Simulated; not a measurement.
Species: sum formula AlO3H3, net charge 0, singlet state. SMILES: [OH][Al]([OH])[OH]

Atoms: O1, Al2, O3, O4, H5, H6, H7. Bonds: O1-Al2, O1-H5, Al2-O3, Al2-O4, O3-H6, O4-H7.

Optimised bond lengths (Å) and angles (degrees) at several levels: HF/def2-TZVP with the program; SVWN5/def2-TZVP with the program; PBE/def2-TZVP with the program; r2SCAN/def2-TZVP with the program; B3LYP-D3(BJ)/def2-TZVP with the program; PBE0/def2-TZVP with the program; wB97X-V/def2-TZVP with the program.

```json
[
 {"coordinate": "O1-Al2", "HF/def2-TZVP": "1.672", "SVWN5/def2-TZVP": "1.685", "PBE/def2-TZVP": "1.708", "r2SCAN/def2-TZVP": "?", "B3LYP-D3(BJ)/def2-TZVP": "1.693", "PBE0/def2-TZVP": "1.689", "wB97X-V/def2-TZVP": "1.693"},
 {"coordinate": "O1-H5", "HF/def2-TZVP": "0.937", "SVWN5/def2-TZVP": "0.968", "PBE/def2-TZVP": "0.967", "r2SCAN/def2-TZVP": "0.958", "B3LYP-D3(BJ)/def2-TZVP": "0.958", "PBE0/def2-TZVP": "0.956", "wB97X-V/def2-TZVP": "0.957"},
 {"coordinate": "Al2-O3", "HF/def2-TZVP": "1.672", "SVWN5/def2-TZVP": "1.685", "PBE/def2-TZVP": "1.708", "r2SCAN/def2-TZVP": "?", "B3LYP-D3(BJ)/def2-TZVP": "1.693", "PBE0/def2-TZVP": "1.689", "wB97X-V/def2-TZVP": "1.693"},
 {"coordinate": "Al2-O1-H5", "HF/def2-TZVP": "126.6", "SVWN5/def2-TZVP": "122.1", "PBE/def2-TZVP": "120.2", "r2SCAN/def2-TZVP": "122.4", "B3LYP-D3(BJ)/def2-TZVP": "122.9", "PBE0/def2-TZVP": "122.4", "wB97X-V/def2-TZVP": "123.0"},
 {"coordinate": "O1-Al2-O3", "HF/def2-TZVP": "120.0", "SVWN5/def2-TZVP": "120.0", "PBE/def2-TZVP": "120.0", "r2SCAN/def2-TZVP": "120.0", "B3LYP-D3(BJ)/def2-TZVP": "120.0", "PBE0/def2-TZVP": "120.0", "wB97X-V/def2-TZVP": "120.0"}
]
```

Task: What belongs in the gaps?

Result: 
- O1-Al2, r2SCAN/def2-TZVP: 1.691
- Al2-O3, r2SCAN/def2-TZVP: 1.691
